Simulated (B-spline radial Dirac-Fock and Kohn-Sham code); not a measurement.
**What relativity does to the binding energies of Fr⁵⁺**

System: the Fr⁵⁺ ion, [Xe] 4f14 5d10 6s2 6p2.

Both columns are ΔSCF binding energies of the configuration average from an atomic code on a B-spline grid: non-relativistic Hartree-Fock with a point nucleus, and Dirac-Fock with a finite nucleus and the Coulomb interaction alone, averaged over the two j levels with weights 2j+1.

```tsv
shell	Hartree-Fock (eV)	Dirac-Fock (eV)	shift (eV)	shift (%)
1s	90016.9	101794.3	+11777.43	+13.08
2s	15572.7	18785.5	+3212.80	+20.63
2p	15010.4	16106.5	+1096.12	+7.30
3s	3919.0	4735.3	+816.26	+20.83
3p	3648.1	3958.2	+310.07	+8.50
3d	3147.8	3119.5	-28.26	-0.90
4s	1010.4	1224.1	+213.74	+21.15
4p	887.2	963.0	+75.80	+8.54
4d	660.2	648.5	-11.64	-1.76
4f	346.8	317.4	-29.36	-8.47
5s	254.6	300.2	+45.59	+17.90
5p	207.3	219.6	+12.34	+5.95
5d	125.3	119.8	-5.47	-4.37
6s	73.55	82.52	+8.97	+12.20
6p	61.64	63.52	+1.88	+3.05
```

Relativity binds 1s, 2s, 2p, 3s, 3p, 4s, 4p, 5s, 5p, 6s, 6p more strongly, among those listed most of all 4s in relative terms, and 3d, 4d, 4f, 5d more weakly, because the contracted s and p shells screen the nucleus better.

Values without a named source are computed, but for edge energies of neutral atoms, which are taken from tables.
